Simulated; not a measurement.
Consider the ligand exchange at the Si–F bond: `O[SiH](F)CCl` + HCl → `O[SiH](Cl)CCl` + H–F.

Gas-phase electronic energies from the program, PBE0-D4/def2-TZVP geometries. CCSD(T)/CBS adds triple-zeta CCSD(T) − MP2 to the extrapolated MP2 energy (def2 sets, frozen cores). This one scheme is used for every species. DFT in def2-TZVPP. B3LYP here is the variant with VWN-RPA as its local correlation; programs differ in this. Each species was taken in one conformer, which may not be the lowest.

| level | ΔE (kJ/mol) |
| --- | --- |
| B3LYP | 54.6 |
| MP2/def2-TZVPP | 41.1 |
| SCS-MP2/def2-TZVPP | 47.6 |
| MP2/CBS(def2) | 36.5 |

(1) What does CCSD(T)/CBS give? (Best estimate.)

Largest T1 diagnostic among the species: 0.011.

Results:

(1) Computed: +43.2 kJ/mol. The listed levels differ from it by 11.4, -2.1, 4.4, -6.7 kJ/mol.

In def2-TZVPP, CCSD(T) changes the Hartree–Fock value by −12.6 kJ/mol (the triples alone add −2.8 kJ/mol) and MP2 changes it by −19.3 kJ/mol. The D4 term adds −7.2 kJ/mol with B3LYP and −3.9 kJ/mol with PBE0; it sums over pairs of atoms, weighted by their polarisabilities, and B3LYP, whose exchange is more repulsive, gets the larger term.

CCSD(T)/CBS has its own doubt, a few kJ/mol and more with outer-core shells, so smaller differences from it don't rank the levels.

Wall-clock times of runs on species here (2 to 9 atoms): PBE0-D4/def2-TZVPP single point (4 runs), 0.15 to 6 s each; CCSD(T)/def2-TZVPP single point (4 runs), 0.25 s to 3.4 min each. They ran on 2 to 4 threads of Arm Neoverse N1 or Arm Neoverse V1 (where recorded). Some hosts were shared with other jobs. The program was a development build.
